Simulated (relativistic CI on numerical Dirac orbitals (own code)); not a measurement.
**One change at a time: Fl XLII**

Base calculation: Dirac-Coulomb-Breit CI, separate exchange-only KLI orbitals for each configuration, model QED (radiative potential, 1s self-energy scaled to tabulated hydrogen-like ionisation energies up to Z = 110 and extrapolated), unscaled Slater integrals.

Configurations in the expansion (outside the closed core [Kr] 4d10 4f14): 5s2 5p6 5d5, 5s2 5p6 5d4 5f, 5s2 5p5 5d6, 5s2 5p6 5d4 5g, 5s2 5p6 5d4 6s, 5s2 5p5 5d5 5f, 5s 5p6 5d6, 5s2 5p6 5d3 5f 6s, 5s2 5p6 5d4 6p, 5s2 5p5 5d5 5g, 5s 5p6 5d5 5f, 5s2 5p6 5d3 6s 6p, 5s2 5p6 5d4 7s, 5s2 5p6 5d3 6s2, 5s2 5p6 5d2 5f 6s2, 5s2 5p6 5d2 5g 6s2, 5s2 5p5 5d3 5f 6s2, 5p6 5d7, 5p5 5d8, 5p5 5d7 5f. Double excitations out of closed p, d and f shells are left out; levels of such configurations are missing from the list, as are those of other unlisted configurations, and high levels can miss mixing partners. These lack a partner that the ground configuration has and come out too high: 5s2 5p5 5d5 5g.

Variants: (1) only the first configuration. Shifts of the energy above 5s2 5p6 5d5 2D_5/2, in cm⁻¹, for the lowest level and the first level of each name with at least 55 % of one term (blank where a level changes its place among those of its configuration and J or its character, or is not in the variant):

```tsv
Level	Base	Δ(1)
5s2 5p6 5d5 2D_5/2	0	0
5s2 5p6 5d5 2D_3/2	446919	-2332
5s2 5p6 5d5 4G_9/2	689540	+3779
5s2 5p6 5d5 2I_13/2	701193	+5777
5s2 5p6 5d5 4D_1/2	702269	+1809
5s2 5p6 5d5 2G_7/2	733660	+3790
5s2 5p6 5d5 4F_5/2	740959	-956
5s2 5p6 5d5 2P_3/2	823843	+2903
5s2 5p5 5d6 4H°_13/2	2087909
```

At this charge energies of transitions that change n are usually good to better than 1 %, and those within a shell (Δn = 0) to a few per cent.

Ionisation energy from the two ground configurations alone: base 1524.53 eV.

LS names give the leading component of a level, which can be under half, so a name can repeat, a term be missing and a line seem to break the LS rules.

Time and hardware: of two timed runs behind this, the shorter took 0.099 s of wall time and the longer 15 s, on one thread of Intel Xeon Platinum 8488C (Sapphire Rapids). The hosts were shared with other jobs.
